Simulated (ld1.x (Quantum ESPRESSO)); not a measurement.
**Ce: ultrasoft pseudisation with LDA (PZ), fully relativistic reference atom.**

ld1.x (Quantum ESPRESSO) 7.5 input, shortened:

```
&input
   title='Ce', zed=58., rel=2, dft='PZ', iswitch=3,
   config='[Xe] 4f1 5d1 6s1.5 6p0', rel_dist='average'
 /
 &inputp
   pseudotype=3, tm=.true., lloc=-1, rcloc=3.05,
   nlcc=.false.
 /
8
6S  1  0   1.50   0.00  3.20  4.20  0.0
6S  1  0   0.00   0.05  3.20  4.20  0.0
5P  2  1   6.00   0.00  2.25  2.90  0.0
6P  3  1   0.00   0.00  2.25  2.90  0.0
5D  3  2   1.00   0.00  3.20  4.25  0.0
5D  3  2   0.00   0.30  3.20  4.25  0.0
4F  4  3   1.00   0.00  1.60  1.75  0.0
4F  4  3   0.00   1.70  1.60  1.75  0.0
 &test
   configts(1)='4f1 5p6 5d1 6s1.5 6p0'
 /
```

Open shells are filled in proportion to 2j + 1 (rel_dist='average').

All-electron outer shells of the reference configuration (LDA (PZ), scalar-relativistic, ld1.x):

```csv
shell,level (eV),outermost node (bohr),outermost maximum (bohr)
4d,-113.30,0.31,0.66
5s,-43.58,0.75,1.37
5p,-26.15,0.81,1.53
4f,-8.47,–,0.71
6s,-6.25,1.81,3.59
5d,-5.86,0.92,2.18
6p,-3.44,2.14,4.60
```

(1) Does this generation succeed?

Results:

(1) No. ld1.x (Quantum ESPRESSO) 7.5 stopped with "run_pseudo: Errors in PS-KS equation": the pseudo-atom solver did not find the valence states with the expected number of nodes, which is the usual sign of a ghost state. Before that it printed "Warning: n=4, l=3 expected 0 nodes, found 1".

Time and hardware: the calculation behind this lasted 1.9 s of wall time on one thread (processor not recorded).
